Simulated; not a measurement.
Cu(C2H4)(SH) (C₂H₅CuS). Charge 0, multiplicity 1. Geometry PBE0-D4/def2-SVP.

```csv
atom,x (Å),y (Å),z (Å)
Cu1,-0.2235,-0.7608,0.3279
C2,0.4415,0.5956,-1.0598
C3,-0.3795,1.2255,-0.1594
H4,1.5310,0.6130,-0.9474
H5,0.0606,0.2265,-2.0181
H6,-1.4433,1.3809,-0.3685
H7,0.0277,1.7665,0.7016
S8,-0.5333,-2.6179,1.3464
H9,0.5188,-2.4292,2.1773
```

The 6-31G sets use Cartesian d functions. B3LYP takes the VWN-RPA correlation.

Question: Estimate the orbital energies around the gap (eV) with HF/6-31G, HF/def2-TZVP, B3LYP-D4/6-31G, PBE0-D4/def2-SVP, PBE0-D4/def2-TZVP.

Answer: 
```tsv
orbital	HF/6-31G	HF/def2-TZVP	B3LYP-D4/6-31G	PBE0-D4/def2-SVP	PBE0-D4/def2-TZVP
HOMO−13	-24.24	-23.73	-18.82	-18.37	-18.62
HOMO−12	-23.30	-23.31	-17.02	-17.40	-17.63
HOMO−11	-19.11	-19.09	-13.96	-14.35	-14.42
HOMO−10	-17.66	-17.78	-12.78	-13.21	-13.25
HOMO−9	-15.32	-15.52	-10.85	-11.21	-11.28
HOMO−8	-14.16	-14.84	-10.48	-10.74	-10.88
HOMO−7	-13.74	-14.50	-9.73	-9.96	-10.15
HOMO−6	-13.51	-14.43	-7.92	-8.98	-9.16
HOMO−5	-13.41	-14.30	-7.84	-8.73	-8.92
HOMO−4	-12.59	-13.94	-7.24	-8.53	-8.76
HOMO−3	-12.33	-12.41	-7.04	-8.49	-8.69
HOMO−2	-11.69	-12.04	-6.99	-8.20	-8.38
HOMO−1	-9.26	-9.21	-6.68	-6.79	-7.03
HOMO	-8.46	-8.29	-6.02	-5.83	-6.13
LUMO	1.74	1.69	-1.59	-1.59	-1.80
LUMO+1	2.56	2.26	0.15	0.28	0.18
LUMO+2	3.02	4.15	0.33	2.13	1.58
LUMO+3	3.92	4.38	1.25	2.19	1.81
LUMO+4	4.20	4.40	1.26	2.52	1.81
LUMO+5	6.40	5.45	2.39	2.56	2.03
```

Run times: 5 timed runs behind this (inputs of 9 atoms) took 0.4 to 3.5 s of wall time each (median 1.4 s), on 4 threads of Arm Neoverse V1. For example: B3LYP-D4/6-31G single point, 1 s; PBE0-D4/def2-SVP single point, 1.4 s; PBE0-D4/def2-TZVP single point, 3.5 s. The times give a sense of scale, and aren't a controlled comparison. The hosts were shared with other jobs. The program was a development build.
